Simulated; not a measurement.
Tb, configuration [Xe] 4f9 6s2 (the NIST ground configuration).

Calculated with a radial shooting solver on a logarithmic mesh with Libxc functionals: Dirac Kohn-Sham, PBEsol, spin-unpolarised, spherical densities, finite nucleus; open shells are shared between the two j in proportion to 2j + 1; Fermi nuclear charge, rms radius 5.06 fm.

Energy parts (hartree):
| part | energy |
|---|---|
| total | -11714.0076 |
| kinetic | 12807.9886 |
| electron-nucleus | -28839.2164 |
| Hartree | 4570.4623 |
| exchange-correlation | -253.2420 |

Orbitals (lengths in bohr, moments of r in powers of bohr; r(90%) holds 90 % of the orbital's charge):
| orbital | occ. | eigenvalue (hartree) | <r> | <r^4> | r(90%) | small-component weight |
|---|---|---|---|---|---|---|
| 1s1/2 | 2 | -1902.667 | 0.02151 | 1.065e-06 | 0.0389 | 5.87e-02 |
| 2s1/2 | 2 | -315.2602 | 0.09099 | 0.0001677 | 0.142 | 1.30e-02 |
| 2p1/2 | 2 | -299.6502 | 0.07591 | 0.0001034 | 0.125 | 1.31e-02 |
| 2p3/2 | 4 | -272.2314 | 0.08285 | 0.0001371 | 0.134 | 1.21e-02 |
| 3s1/2 | 2 | -69.91385 | 0.2391 | 0.006478 | 0.351 | 4.14e-03 |
| 3p1/2 | 2 | -63.11681 | 0.2287 | 0.005867 | 0.344 | 4.08e-03 |
| 3p3/2 | 4 | -57.45750 | 0.2419 | 0.007242 | 0.362 | 3.80e-03 |
| 3d3/2 | 4 | -45.72737 | 0.2141 | 0.005201 | 0.334 | 3.69e-03 |
| 3d5/2 | 6 | -44.49215 | 0.2182 | 0.005550 | 0.340 | 3.61e-03 |
| 4s1/2 | 2 | -13.83674 | 0.5416 | 0.1600 | 0.779 | 1.32e-03 |
| 4p1/2 | 2 | -11.17347 | 0.5528 | 0.1816 | 0.805 | 1.24e-03 |
| 4p3/2 | 4 | -9.91108 | 0.5831 | 0.2246 | 0.849 | 1.14e-03 |
| 4d3/2 | 4 | -5.52203 | 0.6178 | 0.3216 | 0.929 | 9.71e-04 |
| 4d5/2 | 6 | -5.29402 | 0.6285 | 0.3448 | 0.946 | 9.44e-04 |
| 4f5/2 | 3.85714 | -0.12906 | 0.8984 | 5.064 | 1.58 | 5.36e-04 |
| 4f7/2 | 5.14286 | -0.10022 | 0.9210 | 6.260 | 1.62 | 5.23e-04 |
| 5s1/2 | 2 | -1.74307 | 1.327 | 5.911 | 1.92 | 2.71e-04 |
| 5p1/2 | 2 | -1.02752 | 1.501 | 10.45 | 2.21 | 2.11e-04 |
| 5p3/2 | 4 | -0.86617 | 1.607 | 13.92 | 2.37 | 1.85e-04 |
| 5d3/2 | 0 | -0.05287 | 3.326 | 489.5 | 5.67 | 4.85e-05 |
| 5d5/2 | 0 | -0.04593 | 3.497 | 605.4 | 5.97 | 4.40e-05 |
| 6s1/2 | 2 | -0.13684 | 4.145 | 610.8 | 6.14 | 2.60e-05 |
| 6p1/2 | 0 | -0.04809 | 5.632 | 2309 | 8.55 | 1.33e-05 |
| 6p3/2 | 0 | -0.04020 | 6.024 | 3037 | 9.15 | 1.18e-05 |

The highest occupied level is 4f7/2 at -2.727 eV. The density falls to 0.001 e/bohr^3 at r = 5.19 bohr. The electron density at the nucleus is 6.858e+05 e/bohr^3. Summed over all electrons, <r^2> = 79.13 bohr^2, which gives a Langevin (diamagnetic) susceptibility term of -62.7 x 10^-6 cm^3/mol.

The run behind this took 0.2 s (wall time) on one thread (processor not recorded).
